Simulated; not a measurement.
One composition, many first guesses: [iminoborane]+. Multiplicity 2 throughout.

Atoms are numbered as in this geometry, which each start damages in one way:

```xyz
4

B      0.5817     0.0095     0.0169
N     -0.6570    -0.0199    -0.0203
H      1.7201     0.0342     0.0509
H     -1.6448    -0.0238    -0.0475
```
Charge +1, spin multiplicity 2.

Level of theory: PBE/6-31G, unrestricted.

```
                              start  first stationary point  final structure  point group  ΔE (kcal/mol)
-  --------------------------------  ----------------------  ---------------  -----------  -------------
A    all coordinates scaled by 0.88                 minimum       same bonds          C∞v            0.0
B  positions of B1 and N2 exchanged                 minimum       same bonds          C∞v            0.0
C     bond B1-N2 stretched by 0.9 A                 minimum       same bonds          C∞v            0.0
D    all coordinates scaled by 1.25                 minimum       same bonds          C∞v            0.0
E     bond B1-H3 stretched by 1.4 A                 minimum       same bonds          C∞v            0.0
```

ΔE is the electronic energy of the final structure above the lowest one found. Bonds are judged by distance (1.2 times the sum of covalent radii, 1.32 for bridging hydrogen, 1.5 where pieces are held stiffly; atoms across a flat four-ring of two O, N, S or halogen bridges, and doubly bridged s-block atoms, are not joined). An optimiser finds the nearest stationary point, so a lower structure may exist.
This linear structure has bending modes that are not degenerate, as happens for one component of a Π or Δ state; one real determinant describes such a state only in part. The multiplicity was held at 2; other spin states were not compared, and one may lie lower.
